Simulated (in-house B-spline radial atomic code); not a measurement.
Successive ionisation energies of meitnerium; each step leads to the configuration of the next row (after the last: [He] 2s2 2p1/2(1)). Dirac energy differences include first-order Breit, QED and recoil terms. NIST's values go from ground level to ground level; the uncertainty of those that are theory runs from under 0.1 % in few-electron ions to several per cent in heavy many-electron ones. Computed with an all-electron radial atomic-structure program (B-spline basis): Dirac-Hartree-Fock, jj configuration that fills j = l - 1/2 first, finite nuclei.

A number in brackets counts the electrons of a j subshell.

```json
{"ion": "Mt85+", "configuration": "[Ar] 3d3/2(4) 3d5/2(2)", "ionisation energy (eV)": "12309.7", "tabulated value (eV)": "12320", "computed minus tabulated (eV)": "-10", "highest orbital": "3d5/2", "largest mean radius (bohr)": "0.12085"}
{"ion": "Mt86+", "configuration": "[Ar] 3d3/2(4) 3d5/2(1)", "ionisation energy (eV)": "?", "tabulated value (eV)": "?", "computed minus tabulated (eV)": "?", "highest orbital": "?", "largest mean radius (bohr)": "?"}
{"ion": "Mt87+", "configuration": "[Ar] 3d3/2(4)", "ionisation energy (eV)": "13201.2", "tabulated value (eV)": "13200", "computed minus tabulated (eV)": "1", "highest orbital": "3d3/2", "largest mean radius (bohr)": "0.11997"}
{"ion": "Mt88+", "configuration": "[Ar] 3d3/2(3)", "ionisation energy (eV)": "13431.9", "tabulated value (eV)": "13400", "computed minus tabulated (eV)": "32", "highest orbital": "3d3/2", "largest mean radius (bohr)": "0.11947"}
{"ion": "Mt89+", "configuration": "[Ar] 3d3/2(2)", "ionisation energy (eV)": "13664.4", "tabulated value (eV)": "13700", "computed minus tabulated (eV)": "-36", "highest orbital": "3d3/2", "largest mean radius (bohr)": "0.11898"}
{"ion": "Mt90+", "configuration": "[Ar] 3d3/2(1)", "ionisation energy (eV)": "13898.6", "tabulated value (eV)": "13900", "computed minus tabulated (eV)": "-1", "highest orbital": "3d3/2", "largest mean radius (bohr)": "0.11849"}
{"ion": "Mt91+", "configuration": "[Ne] 3s2 3p6", "ionisation energy (eV)": "14533.4", "tabulated value (eV)": "14500", "computed minus tabulated (eV)": "33", "highest orbital": "3p3/2", "largest mean radius (bohr)": "0.118"}
{"ion": "Mt92+", "configuration": "[Ne] 3s2 3p1/2(2) 3p3/2(3)", "ionisation energy (eV)": "14733.2", "tabulated value (eV)": "14700", "computed minus tabulated (eV)": "33", "highest orbital": "3p3/2", "largest mean radius (bohr)": "0.11758"}
{"ion": "Mt93+", "configuration": "[Ne] 3s2 3p1/2(2) 3p3/2(2)", "ionisation energy (eV)": "14934.1", "tabulated value (eV)": "14900", "computed minus tabulated (eV)": "34", "highest orbital": "3p3/2", "largest mean radius (bohr)": "0.11718"}
{"ion": "Mt94+", "configuration": "[Ne] 3s2 3p1/2(2) 3p3/2(1)", "ionisation energy (eV)": "15136.0", "tabulated value (eV)": "15100", "computed minus tabulated (eV)": "36", "highest orbital": "3p3/2", "largest mean radius (bohr)": "0.11679"}
{"ion": "Mt95+", "configuration": "[Ne] 3s2 3p1/2(2)", "ionisation energy (eV)": "?", "tabulated value (eV)": "?", "computed minus tabulated (eV)": "?", "highest orbital": "?", "largest mean radius (bohr)": "?"}
{"ion": "Mt96+", "configuration": "[Ne] 3s2 3p1/2(1)", "ionisation energy (eV)": "18166.4", "tabulated value (eV)": "18200", "computed minus tabulated (eV)": "-34", "highest orbital": "3p1/2", "largest mean radius (bohr)": "0.10557"}
{"ion": "Mt97+", "configuration": "[Ne] 3s2", "ionisation energy (eV)": "18666.1", "tabulated value (eV)": "18700", "computed minus tabulated (eV)": "-34", "highest orbital": "3s1/2", "largest mean radius (bohr)": "0.10527"}
{"ion": "Mt98+", "configuration": "[Ne] 3s1", "ionisation energy (eV)": "?", "tabulated value (eV)": "?", "computed minus tabulated (eV)": "?", "highest orbital": "?", "largest mean radius (bohr)": "?"}
{"ion": "Mt99+", "configuration": "[He] 2s2 2p6", "ionisation energy (eV)": "36668.8", "tabulated value (eV)": "36700", "computed minus tabulated (eV)": "-31", "highest orbital": "2p3/2", "largest mean radius (bohr)": "0.045141"}
{"ion": "Mt100+", "configuration": "[He] 2s2 2p1/2(2) 2p3/2(3)", "ionisation energy (eV)": "37207.5", "tabulated value (eV)": "37200", "computed minus tabulated (eV)": "8", "highest orbital": "2p3/2", "largest mean radius (bohr)": "0.044947"}
{"ion": "Mt101+", "configuration": "[He] 2s2 2p1/2(2) 2p3/2(2)", "ionisation energy (eV)": "37750.0", "tabulated value (eV)": "37800", "computed minus tabulated (eV)": "-50", "highest orbital": "2p3/2", "largest mean radius (bohr)": "0.044754"}
{"ion": "Mt102+", "configuration": "[He] 2s2 2p1/2(2) 2p3/2(1)", "ionisation energy (eV)": "38296.2", "tabulated value (eV)": "38300", "computed minus tabulated (eV)": "-4", "highest orbital": "2p3/2", "largest mean radius (bohr)": "0.044563"}
{"ion": "Mt103+", "configuration": "[He] 2s2 2p1/2(2)", "ionisation energy (eV)": "48544.7", "tabulated value (eV)": "48500", "computed minus tabulated (eV)": "45", "highest orbital": "2p1/2", "largest mean radius (bohr)": "0.041471"}
```

(1) Fill in the row of Mt86+.

(2) Fill in the row of Mt95+.

(3) Fill in the row of Mt98+.

(4) Where is the largest jump?

Results:

(1) ionisation energy (eV): 12526.7; tabulated value (eV): 12530; computed minus tabulated (eV): -3; highest orbital: 3d5/2; largest mean radius (bohr): 0.12041.

(2) ionisation energy (eV): 17912.6; tabulated value (eV): 17900; computed minus tabulated (eV): 13; highest orbital: 3p1/2; largest mean radius (bohr): 0.10587.

(3) ionisation energy (eV): 18899.7; tabulated value (eV): 18900; computed minus tabulated (eV): 0; highest orbital: 3s1/2; largest mean radius (bohr): 0.10495.

(4) From Mt98+ to Mt99+, by a factor of 1.94 (18900 to 36669 eV); the highest orbital goes from 3s1/2 to 2p3/2.

Time and hardware: 20 timed runs behind this took 0.1 to 0.42 s of wall time each (median 0.21 s), on one thread (processor not recorded).
